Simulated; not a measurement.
CH₄Ga₂, SMILES `[CH2]1[GaH][GaH]1`. Total charge 0; spin multiplicity 1.

```xyz
7

C     0.624   -0.027   -0.547
Ga   -1.359    0.404   -0.092
Ga    0.349   -0.464    1.326
H     1.494    0.408   -1.039
H     0.208   -0.812   -1.212
H    -2.459    0.901   -1.103
H     1.144   -0.408    2.667
```

What are the harmonic wavenumbers in cm⁻¹ at PBE0-D4/def2-TZVP (finite differences of forces, unscaled)? (An estimate is asked.)

Computed: 151, 231, 303, 362, 449, 508, 527, 631, 710, 802, 1347, 1911, 1967, 2942, 3132.

Is this a minimum?

Yes, all 15 modes are real.

Give the ideal-gas thermochemistry at 298.15 K and 1 bar (rigid rotor, harmonic oscillator; point group C1, symmetry number 1).

Zero-point energy 95.5 kJ/mol; H(298) − E = 113.2 kJ/mol; entropy 322.8 J/(mol·K), of which translation 171.8, rotation 109.1, vibration 41.9; G(298) − E = 17.0 kJ/mol.

And at 400, 500, 600, 800 and 1000 K?


```
T (K)  H − E (kJ/mol)  S (J/mol/K)  G − E (kJ/mol)
  400           122.9        350.6           -17.4
  500           133.3        373.9           -53.6
  600           144.5        394.3           -92.1
  800           168.6        428.8          -174.5
 1000           194.3        457.5          -263.2
```

Rotational constants (cm⁻¹)?

0.4234, 0.07869, 0.06721.

Wall-clock times of runs on this molecule (7 atoms): PBE0-D4/def2-TZVP relaxation, 35 s; PBE0-D4/def2-TZVP vibrational analysis, 97 s. They ran on 2 threads of Arm Neoverse V2. The hosts were shared with other jobs. The program was a development build.
